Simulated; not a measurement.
Trial structure: [H2ISi]+ (intended: bonds Si1–I2, Si1–H3, Si1–H4), positions of Si1 and I2 exchanged.

```xyz
4

Si     2.1488    -0.0176     0.0213
I     -0.2483     0.0017    -0.0055
H     -0.9410     1.2821    -0.0139
H     -0.9596    -1.2662    -0.0019
```
Charge +1, spin multiplicity 1.

Task: Describe the outcome of relaxing it with PBE/def2-TZVP with def2 ECPs, restricted.

Result: After 12 energy evaluations the energy has fallen by 55.0 kcal/mol and it keeps the bonding that the shown geometry already has, which is not the intended one. The end point (Cs): minimum.

Final geometry:
```xyz
4

Si     2.3904    -0.0187     0.1781
I     -0.0244    -0.0020    -0.4415
H     -1.1742     1.1683     0.1250
H     -1.1919    -1.1476     0.1384
```

Another start of this set ends 108.1 kcal/mol lower at this level (the intended structure, bonds Si1–I2, Si1–H3, Si1–H4; C2v). Bonds are judged by distance (1.2 times the sum of covalent radii, 1.32 for bridging hydrogen, 1.5 where pieces are held stiffly; atoms across a flat four-ring of two O, N, S or halogen bridges, and doubly bridged s-block atoms, are not joined).
